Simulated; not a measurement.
Method: r2SCAN0/cc-pVTZ // PBE0-D3(BJ)/def2-TZVP.

Input:
```yaml
crystal:
  periodic: [false, false, false]
  atoms:
    - { symbol: C, position_ang: [-0.421126, 0.007078, -0.01349] }
    - { symbol: N, position_ang: [0.914831, 0.252002, -0.067808] }
    - { symbol: H, position_ang: [-0.981342, 0.896147, -0.353877] }
    - { symbol: H, position_ang: [-0.668714, -0.845882, -0.676541] }
    - { symbol: H, position_ang: [-0.714006, -0.220706, 1.030914] }
    - { symbol: H, position_ang: [1.870358, -0.088638, 0.080804] }
basis:
  gaussian: { orbitals: cc-pVTZ }
hamiltonian:
  xc: r2scan0
total_charge: 1
magnetization:
  spin_polarized: true
  initial_magnetization: 2
```

Output:

```
Functional definition: r2SCAN0
591 factors; their error is unknown
mean field evaluation 1: about -2573.5386 eV, gradient 3.8e1 eV
mean field evaluation 2: about -2575.1393 eV, gradient 3.3e1 eV
mean field evaluation 4: about -2579.8713 eV, gradient 2.4e0 eV
mean field evaluation 8: about -2579.8920 eV, gradient 2.6e-2 eV
mean field evaluation 16: about -2579.8920 eV, gradient 2.6e-5 eV
mean field -2579.89202336 eV, -94.8092831450 hartree, gradient 2.6e-5 eV, S^2 2.017325; 0 other end points of the search recorded, 0 dependent functions left out
reference -2579.89202965 eV, -94.8092833761 hartree; 9, 7 occupied and 107, 109 virtual orbitals, 591 factors
Total energy: -2579.89202965 eV, -94.8092833761 hartree
```
